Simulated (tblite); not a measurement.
C7H12NPSi.
SMILES with atom numbers: `[CH3:1][SiH2:2][P:3]([CH3:4])[c:5]1[cH:6][cH:7][cH:8][n:9][cH:10]1` (hydrogens: H11, H12, H13 on C1; H14, H15 on Si2; H16, H17, H18 on C4; H19 on C6; H20 on C7; H21 on C8; H22 on C10)

Computed with GFN2-xTB (tblite), gas phase: L-BFGS steps from a force-field or distance-geometry start until the largest atomic force falls under 0.01 eV/Å.

Step 16: E = -768.6006 eV
```
atom  x, y, z in Å  |  force x, y, z in eV/Å
C1     -3.4823   -1.1134    0.2060    0.051   0.035  -0.053
Si2    -2.2010    0.0230   -0.6370   -0.096  -0.033  -0.069
P3     -0.5914    0.1610    0.9326   -0.121   0.184   0.085
C4     -0.5016    2.0108    1.1776    0.010   0.050  -0.033
C5      0.9907   -0.1016    0.0436    0.023  -0.045   0.088
C6      1.9883   -0.7132    0.7945    0.050  -0.081   0.105
C7      3.2124   -1.0045    0.2262    0.035   0.017  -0.071
C8      3.3931   -0.6541   -1.1020    0.025  -0.043  -0.069
N9      2.4685   -0.0483   -1.8283   -0.066  -0.004   0.052
C10     1.3019    0.2204   -1.2738   -0.084   0.018   0.052
H11    -4.3174   -1.3444   -0.4516    0.082   0.054   0.029
H12    -3.8863   -0.6590    1.1106    0.061  -0.014  -0.100
H13    -3.0176   -2.0550    0.4964   -0.032   0.066  -0.024
H14    -2.7986    1.3308   -0.9757    0.026  -0.045   0.099
H15    -1.7583   -0.5307   -1.9219    0.027  -0.099   0.027
H16    -0.2089    2.2268    2.2086   -0.004  -0.076  -0.138
H17    -1.4891    2.4363    0.9995    0.092   0.010   0.064
H18     0.2246    2.4676    0.5039   -0.097  -0.063   0.001
H19     1.7905   -0.9657    1.8233   -0.047  -0.061   0.146
H20     3.9852   -1.4971    0.7995    0.003   0.053  -0.091
H21     4.3109   -0.8779   -1.6246    0.114   0.017  -0.026
H22     0.5761    0.7078   -1.9092   -0.053   0.060  -0.072
```

Step 17: E = -768.6077 eV
```
atom  x, y, z in Å  |  force x, y, z in eV/Å
C1     -3.4790   -1.1107    0.2032    0.091   0.040  -0.046
Si2    -2.1951    0.0263   -0.6385   -0.117  -0.078  -0.062
P3     -0.5933    0.1557    0.9402   -0.157   0.170   0.080
C4     -0.5006    2.0058    1.1714   -0.016  -0.023  -0.034
C5      0.9871   -0.1089    0.0515    0.006  -0.018   0.115
C6      1.9892   -0.7172    0.7994   -0.007  -0.062   0.093
C7      3.2107   -1.0033    0.2234    0.018   0.016  -0.039
C8      3.3885   -0.6516   -1.1047   -0.019  -0.025  -0.040
N9      2.4576   -0.0427   -1.8212   -0.016   0.006  -0.060
C10     1.2916    0.2231   -1.2643   -0.059  -0.007   0.046
H11    -4.3151   -1.3433   -0.4500    0.052   0.052  -0.016
H12    -3.8818   -0.6597    1.1089    0.054   0.017  -0.075
H13    -3.0142   -2.0519    0.4940   -0.016   0.055  -0.031
H14    -2.7850    1.3364   -0.9823    0.022  -0.051   0.105
H15    -1.7462   -0.5283   -1.9221    0.016  -0.097   0.042
H16    -0.2014    2.2291    2.1951    0.045  -0.054  -0.028
H17    -1.4861    2.4329    1.0006    0.021   0.031   0.032
H18     0.2201    2.4491    0.4885   -0.030   0.007  -0.059
H19     1.7901   -0.9670    1.8298   -0.003  -0.071   0.102
H20     3.9847   -1.4916    0.7939    0.074   0.006  -0.048
H21     4.3094   -0.8763   -1.6261    0.016   0.056  -0.024
H22     0.5582    0.7135   -1.8924    0.027   0.028  -0.051
```

Step 18: E = -768.6130 eV
```
atom  x, y, z in Å  |  force x, y, z in eV/Å
C1     -3.4753   -1.1081    0.2003    0.081   0.027  -0.034
Si2    -2.1927    0.0273   -0.6407   -0.067  -0.082  -0.044
P3     -0.5979    0.1545    0.9476   -0.138   0.089   0.039
C4     -0.4998    2.0019    1.1661   -0.026  -0.042  -0.027
C5      0.9841   -0.1146    0.0601   -0.029   0.016   0.092
C6      1.9898   -0.7212    0.8048   -0.048  -0.040   0.072
C7      3.2095   -1.0019    0.2209   -0.002   0.003   0.004
C8      3.3842   -0.6499   -1.1076   -0.040  -0.006  -0.007
N9      2.4486   -0.0384   -1.8164   -0.020   0.013  -0.108
C10     1.2828    0.2251   -1.2561   -0.014  -0.036   0.055
H11    -4.3121   -1.3414   -0.4491    0.015   0.044  -0.060
H12    -3.8773   -0.6599    1.1063    0.043   0.052  -0.039
H13    -3.0116   -2.0485    0.4915    0.010   0.023  -0.031
H14    -2.7738    1.3397   -0.9857    0.006  -0.039   0.100
H15    -1.7365   -0.5278   -1.9215    0.008  -0.099   0.040
H16    -0.1945    2.2299    2.1843    0.083  -0.030   0.051
H17    -1.4834    2.4301    1.0016   -0.048   0.061   0.010
H18     0.2160    2.4350    0.4755    0.019   0.057  -0.103
H19     1.7900   -0.9696    1.8372    0.040  -0.072   0.041
H20     3.9856   -1.4874    0.7888    0.111  -0.017  -0.028
H21     4.3081   -0.8737   -1.6284   -0.067   0.083  -0.015
H22     0.5456    0.7183   -1.8812    0.084  -0.005  -0.008
```

Step 19: E = -768.6178 eV
```
atom  x, y, z in Å  |  force x, y, z in eV/Å
C1     -3.4710   -1.1053    0.1970    0.031   0.000  -0.018
Si2    -2.1918    0.0268   -0.6437    0.015  -0.056  -0.023
P3     -0.6049    0.1550    0.9550   -0.081  -0.013  -0.020
C4     -0.4992    1.9984    1.1610   -0.022  -0.007  -0.014
C5      0.9808   -0.1193    0.0693   -0.049   0.029   0.068
C6      1.9898   -0.7257    0.8109   -0.064  -0.011   0.021
C7      3.2085   -1.0007    0.2190   -0.032  -0.009   0.038
C8      3.3792   -0.6483   -1.1105   -0.069   0.022   0.028
N9      2.4398   -0.0343   -1.8137   -0.020  -0.008  -0.083
C10     1.2750    0.2259   -1.2477    0.012  -0.044   0.048
H11    -4.3089   -1.3388   -0.4492   -0.015   0.034  -0.090
H12    -3.8723   -0.6592    1.1030    0.033   0.080  -0.006
H13    -3.0090   -2.0450    0.4887    0.036  -0.015  -0.027
H14    -2.7635    1.3418   -0.9869   -0.014  -0.020   0.086
H15    -1.7277   -0.5293   -1.9201    0.004  -0.103   0.027
H16    -0.1866    2.2300    2.1751    0.104  -0.010   0.081
H17    -1.4816    2.4287    1.0028   -0.086   0.083  -0.001
H18     0.2124    2.4231    0.4621    0.035   0.081  -0.113
H19     1.7907   -0.9735    1.8449    0.071  -0.073  -0.004
H20     3.9884   -1.4838    0.7835    0.113  -0.022  -0.026
H21     4.3055   -0.8697   -1.6308   -0.121   0.097  -0.012
H22     0.5360    0.7226   -1.8713    0.120  -0.035   0.039
```

**Question.** Estimate the geometry and energy of step 20. (The exact step hangs on the optimiser's Hessian estimate; all steps are aligned on step 19, rigid shifts and turns removed.)

**Answer.** E = -768.6233 eV, largest force 0.186 eV/Å
```
atom  x, y, z in Å  |  force x, y, z in eV/Å
C1     -3.4660   -1.1023    0.1929   -0.042  -0.034   0.000
Si2    -2.1905    0.0252   -0.6477    0.099  -0.016   0.000
P3     -0.6142    0.1556    0.9625    0.002  -0.099  -0.074
C4     -0.4990    1.9954    1.1552   -0.010   0.057   0.002
C5      0.9765   -0.1239    0.0805   -0.053   0.034   0.012
C6      1.9888   -0.7311    0.8176   -0.055   0.009  -0.016
C7      3.2068   -0.9997    0.2174   -0.046  -0.022   0.066
C8      3.3724   -0.6462   -1.1132   -0.071   0.040   0.064
N9      2.4300   -0.0304   -1.8122   -0.044  -0.033  -0.006
C10     1.2671    0.2258   -1.2380    0.034  -0.046   0.043
H11    -4.3052   -1.3350   -0.4510   -0.034   0.022  -0.104
H12    -3.8660   -0.6567    1.0988    0.024   0.097   0.017
H13    -3.0058   -2.0414    0.4851    0.053  -0.049  -0.023
H14    -2.7532    1.3434   -0.9855   -0.033  -0.002   0.063
H15    -1.7182   -0.5340   -1.9180    0.002  -0.104   0.004
H16    -0.1765    2.2295    2.1661    0.108   0.006   0.062
H17    -1.4811    2.4295    1.0046   -0.083   0.087  -0.002
H18     0.2085    2.4120    0.4459    0.014   0.082  -0.085
H19     1.7927   -0.9793    1.8532    0.094  -0.073  -0.044
H20     3.9938   -1.4801    0.7769    0.073  -0.007  -0.039
H21     4.3008   -0.8635   -1.6332   -0.156   0.101  -0.011
H22     0.5278    0.7264   -1.8595    0.123  -0.050   0.070
```

The energy changes by -0.0055 eV. The first-order estimate −F·Δx gives -0.0073 eV and the mean of the old and new forces, exact on a quadratic surface, -0.0055 eV. The step makes an angle of 70° with the force vector and moves no atom by more than 0.020 Å.

What follows is the cost of the whole relaxation. On an Arm Neoverse V1 with one thread, no GPU, on a shared host, this took 2.5 s.
